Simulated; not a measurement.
Values are calculated unless marked as measured or tabulated.
All-electron atom: the polonium ion Po+ in [Xe] 4f13 5d10 6s2 6p4 (not the ground configuration).

Level of theory: scalar-relativistic Kohn-Sham, PBE, spin-unpolarised, spherical densities, point nucleus (a radial shooting solver on a logarithmic mesh with Libxc functionals).

Energy parts (Ry):
total: -44371.6294
kinetic: 50541.0402
electron-nucleus: -110920.9673
Hartree: 16810.7601
exchange-correlation: -802.4625

Orbitals (lengths in bohr, moments of r in powers of bohr; r(90%) holds 90 % of the orbital's charge):
orbital,occ.,eigenvalue (Ry),<r>,<1/r>,<r^4>,r(90%)
1s,2,-6859.012,0.01553,105.4,3.128e-07,0.0285
2s,2,-1239.897,0.06536,24.76,0.00004471,0.102
2p,6,-1057.622,0.05968,21.54,0.00003778,0.0975
3s,2,-302.9096,0.1687,9.169,0.001596,0.247
3p,6,-251.0364,0.1711,8.241,0.001804,0.256
3d,10,-199.8364,0.1551,7.717,0.001385,0.240
4s,2,-72.14920,0.3691,3.972,0.03389,0.528
4p,6,-55.10215,0.3940,3.560,0.04557,0.570
4d,10,-35.92088,0.4119,3.211,0.05957,0.611
4f,13,-14.91213,0.4227,2.846,0.08413,0.664
5s,2,-14.07953,0.7990,1.719,0.7251,1.13
5p,6,-9.12521,0.9044,1.483,1.235,1.30
5d,10,-3.57163,1.128,1.164,3.426,1.67
6s,2,-2.01882,1.942,0.6646,26.61,2.80
6p,4,-1.05878,2.491,0.5090,77.06,3.66

The highest occupied level is 6p at -14.405 eV. Summed over all electrons, <r^2> = 64.79 bohr^2, which gives a Langevin (diamagnetic) susceptibility term of -51.3 x 10^-6 cm^3/mol. The density falls to 0.001 e/bohr^3 at r = 4.34 bohr.

Cost: the calculation behind this took 0.18 s of wall time on one thread (processor not recorded).
